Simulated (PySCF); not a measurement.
How does the mean 1H shielding change from PBE0/6-31G to PBE0/6-31G*?

All runs: PySCF with density fitting, gas phase, non-relativistic, closed shells, each molecule at its own PBE0-D3(BJ)/def2-SVP geometry. Shieldings use GIAOs. All basis functions are spherical. Basis functions per molecule: 67–104 in 6-31G, 92–144 in 6-31G*.

Mean 1H shielding (ppm):

| molecule | PBE0/6-31G | PBE0/6-31G* |
| --- | --- | --- |
| C[C@@H]1CCCC[C@H]1C | 31.30 | 30.74 |
| CC(C)C1CCCC1 | 31.19 | 30.65 |
| C[C@H]1CC[C@H](C)CC1 | 31.29 | ? |
| C/N=C/[BH2-][PH3+] | 28.63 | 28.06 |
| C[C@@H]1CCC[C@H](C)C1 | 31.30 | 30.75 |
| CC1(C)CCCCC1 | 31.23 | 30.69 |
| CCC1CCCCC1 | 31.22 | 30.65 |

Question: Predict the missing value of `C[C@H]1CC[C@H](C)CC1` from the other molecules.

Answer: The basis change moves the other 6 molecules by -0.56 ppm on average (standard deviation 0.01), which puts `C[C@H]1CC[C@H](C)CC1` at 31.29 − 0.56 = 30.73 ppm. A straight line through the pairs, y = 1.007x − 0.76, gives 30.74 ppm. The run gave 30.74 ppm: the mean change misses by 0.01, the line by 0.00 ppm.

Question: Which of the two rules would one have trusted beforehand?

Answer: Leaving out each listed molecule in turn and predicting it from the rest, the mean change misses by 0.014 ppm on average and the line by 0.046; so the mean change, and for `C[C@H]1CC[C@H](C)CC1` it wasn't the closer one.

Question: How even is the effect, and which conclusions about the order would change?

Answer: Among the 6 molecules with both values given it runs from -0.57 ppm for `CCC1CCCCC1` to -0.54 ppm for `CC1(C)CCCCC1`; `C[C@H]1CC[C@H](C)CC1` moves by -0.55 ppm, inside this range. The change is of one sign for all of them. No pair among the 6 changes order.

Neither level serves as a reference here, and other classes of molecule may behave otherwise.

Wall time of the runs with 14 to 24 atoms in the input: PBE0/6-31G NMR shielding (7 runs), 6.4 to 18 s each; PBE0/6-31G* NMR shielding (7 runs), 8.8 to 27 s each. They ran on one thread of Intel Xeon Platinum 8488C (where recorded). Each time covers all that its run computed. Some hosts were shared, so the times are rough.
